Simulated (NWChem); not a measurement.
System meant: CH$_{5}$F$_{2}$InO; SMILES of its parts O.[CH3][In]([F])[F]

The following NWChem deck was run.

```
start job
memory heap 200 mb stack 900 mb global 1100 mb
geometry units angstroms noautoz
  In    -0.000475     0.217556     0.112292
  F      1.563193    -0.851734     0.727135
  F     -1.565125    -0.847357     0.732790
  C      0.000456     2.243844    -0.526049
  H     -0.914865     2.737445    -0.175423
  H      0.033135     2.262280    -1.623748
  H      0.884521     2.753550    -0.122189
  O     -0.006736    -1.623156    -1.296341
  H     -0.775860    -1.976608    -0.808984
  H      0.763077    -1.980250    -0.812878
end
basis spherical
  In library def2-svp
  F library def2-svp
  C library def2-svp
  H library def2-svp
  O library def2-svp
end
dft
  xc b3lyp
  iterations 150
  mulliken
end
task dft energy
```

End of the output:

```
             Grid Information
             ----------------
          Grid used for XC integration:  medium
          Radial quadrature: Mura-Knowles
          Angular quadrature: Lebedev.
          Tag              B.-S. Rad. Rad. Pts. Rad. Cut. Ang. Pts.
          ---              ---------- --------- --------- ---------
          In                  1.55      123           9.0       590
          F                   0.50       49          11.0       434
          C                   0.70       49          11.0       434
          H                   0.35       45          12.0       434
          O                   0.60       49          12.0       434
          Grid pruning is: on
          Number of quadrature shells:   544
          Spatial weights used:  Erf1

          Convergence Information
          -----------------------
          Convergence aids based upon iterative change in
          total energy or number of iterations.
          Levelshifting, if invoked, occurs when the
          HOMO/LUMO gap drops below (HL_TOL):  1.00D-02
          DIIS, if invoked, will attempt to extrapolate
          using up to (NFOCK): 10 stored Fock matrices.

                    Damping( 0%)  Levelshifting(0.5)       DIIS
                  --------------- ------------------- ---------------
          dE  on:    start            ASAP                start
          dE off:    2 iters        150 iters           150 iters

      Screening Tolerance Information
      -------------------------------
          Density screening/tol_rho:  1.00D-10
          AO Gaussian exp screening on grid/accAOfunc:  14
          CD Gaussian exp screening on grid/accCDfunc:  20
          XC Gaussian exp screening on grid/accXCfunc:  20
          Schwarz screening/accCoul:  1.00D-08

      Superposition of Atomic Density Guess
      -------------------------------------

      charge =      49.0 In (Indium)

      symmetry species            s     p     d     f
      number of basis functions =10     7     6
      number of cont. functions = 4     4     2
      number of closed shells   = 5     3     2
      number of open shells     = 0     1     0
      open shell occupation     = 0     1     0
 ------------------------------------------------------------------------
 atomscf:atomd: error in atom scf                   0
 ------------------------------------------------------------------------
 ------------------------------------------------------------------------
  current input line :
    27: task dft energy
 ------------------------------------------------------------------------
 ------------------------------------------------------------------------
 This error has not yet been assigned to a category
 ------------------------------------------------------------------------
 For more information see the NWChem manual at https://nwchemgit.github.io

0:atomscf:atomd: error in atom scf:Received an Error in Communication
```

Question: What is wrong, and how is it mended?

Answer: The program stopped with an error. Cause: the def2 basis of a heavy element holds valence functions alone and wants its effective core potential (without it all electrons must fit into that basis). This input runs:
```
start job
memory heap 200 mb stack 900 mb global 1100 mb
geometry units angstroms noautoz
  In    -0.000475     0.217556     0.112292
  F      1.563193    -0.851734     0.727135
  F     -1.565125    -0.847357     0.732790
  C      0.000456     2.243844    -0.526049
  H     -0.914865     2.737445    -0.175423
  H      0.033135     2.262280    -1.623748
  H      0.884521     2.753550    -0.122189
  O     -0.006736    -1.623156    -1.296341
  H     -0.775860    -1.976608    -0.808984
  H      0.763077    -1.980250    -0.812878
end
basis spherical
  In library def2-svp
  F library def2-svp
  C library def2-svp
  H library def2-svp
  O library def2-svp
end
ecp
  In library def2-ecp
end
dft
  xc b3lyp
  iterations 150
  mulliken
end
task dft energy
```
It converges to -506.05442 Ha (B3LYP/def2-SVP with def2 effective core potentials on In).
